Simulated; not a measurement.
A nudged elastic band was laid between two geometries of ClHOZn + H2 (6 atoms, charge 0, multiplicity 1).

The calculation used RKS BLYP-D4/def2-SVP.

```json
{"movable images": "9", "climbing image": "yes", "spring": "5.0 eV/Å²", "optimiser": "quadratic models (default)", "start path": "through a guess of the saddle point", "force threshold": "0.03 eV/Å", "iteration limit": "60", "end points": "relaxed"}
```

Image 0:

```xyz
6
Properties=species:S:1:pos:R:3
Zn 0.354 -0.113 0.322
Cl 1.039 0.193 2.308
O -0.332 -0.350 -1.318
H 0.349 -0.533 -1.995
H -2.196 -0.416 0.376
H -2.191 -0.284 1.133
```

Image 10:

```xyz
6
Properties=species:S:1:pos:R:3
Zn -1.195 -0.410 -0.593
Cl 0.400 0.069 2.000
O 0.151 -0.441 -1.782
H 1.013 -0.298 -1.345
H -2.485 -0.420 0.229
H -0.862 -0.003 2.318
```

**Question.** What changes between the two ends?

**Answer.** Bonds broken: Zn1–Cl2, H5–H6. Bonds formed: Zn1–H5, Cl2–H6. ClHOZn + H2 becomes ClH + H2OZn.

**Question.** What energy profile does the band end with?

**Answer.** It converged. The highest image is number 6 of 0 to 10, 1.30 eV above the first end and 0.40 eV above the last; the last end lies 0.90 eV above the first. A vibrational analysis at the climbing image gives one clearly imaginary mode, 784i cm⁻¹: a first-order saddle point. The orbitals stay closed-shell, which can raise the energy where a bond breaks towards radicals; this wasn't checked here.

```json
{"image": "0", "path coordinate (Å)": "0.00", "energy (eV)": "0.00", "Zn1–Cl2 (Å)": "2.12", "H5–H6 (Å)": "0.77", "Zn1–H5 (Å)": "2.57"}
{"image": "1", "path coordinate (Å)": "0.42", "energy (eV)": "0.00", "Zn1–Cl2 (Å)": "2.13", "H5–H6 (Å)": "0.77", "Zn1–H5 (Å)": "2.67"}
{"image": "2", "path coordinate (Å)": "0.84", "energy (eV)": "0.02", "Zn1–Cl2 (Å)": "2.13", "H5–H6 (Å)": "0.77", "Zn1–H5 (Å)": "2.83"}
{"image": "3", "path coordinate (Å)": "1.27", "energy (eV)": "0.10", "Zn1–Cl2 (Å)": "2.14", "H5–H6 (Å)": "0.77", "Zn1–H5 (Å)": "2.57"}
{"image": "4", "path coordinate (Å)": "1.69", "energy (eV)": "0.35", "Zn1–Cl2 (Å)": "2.18", "H5–H6 (Å)": "0.78", "Zn1–H5 (Å)": "2.23"}
{"image": "5", "path coordinate (Å)": "2.11", "energy (eV)": "0.87", "Zn1–Cl2 (Å)": "2.30", "H5–H6 (Å)": "0.85", "Zn1–H5 (Å)": "1.91"}
{"image": "6", "path coordinate (Å)": "2.53", "energy (eV)": "1.30", "Zn1–Cl2 (Å)": "2.51", "H5–H6 (Å)": "1.09", "Zn1–H5 (Å)": "1.68"}
{"image": "7", "path coordinate (Å)": "2.91", "energy (eV)": "1.07", "Zn1–Cl2 (Å)": "2.77", "H5–H6 (Å)": "1.46", "Zn1–H5 (Å)": "1.58"}
{"image": "8", "path coordinate (Å)": "3.28", "energy (eV)": "0.93", "Zn1–Cl2 (Å)": "3.06", "H5–H6 (Å)": "1.85", "Zn1–H5 (Å)": "1.54"}
{"image": "9", "path coordinate (Å)": "3.66", "energy (eV)": "0.91", "Zn1–Cl2 (Å)": "3.09", "H5–H6 (Å)": "2.25", "Zn1–H5 (Å)": "1.53"}
{"image": "10", "path coordinate (Å)": "4.03", "energy (eV)": "0.90", "Zn1–Cl2 (Å)": "3.08", "H5–H6 (Å)": "2.68", "Zn1–H5 (Å)": "1.53"}
```

**Question.** What is the geometry of the highest image?

**Answer.** 
```xyz
6
Properties=species:S:1:pos:R:3:forces:R:3
Zn -0.773 -0.254 -0.172 0.00 0.00 0.00
Cl 0.299 -0.171 2.094 0.00 0.00 0.00
O -0.106 -0.400 -1.836 0.00 0.00 0.00
H 0.871 -0.455 -1.785 0.00 0.00 0.00
H -2.052 -0.110 0.912 0.00 0.00 0.00
H -1.216 -0.114 1.613 0.00 0.00 0.00
```

**Question.** What are the harmonic wavenumbers there?

**Answer.** 784i, 116, 189, 286, 345, 647, 820, 937, 941, 1343, 1586, 3650 cm⁻¹.

Time of the run: 4.5 min on 1 thread of AMD EPYC 7R43 64-Core Processor (Zen 3) (shared host), peak memory 0.15 GiB.
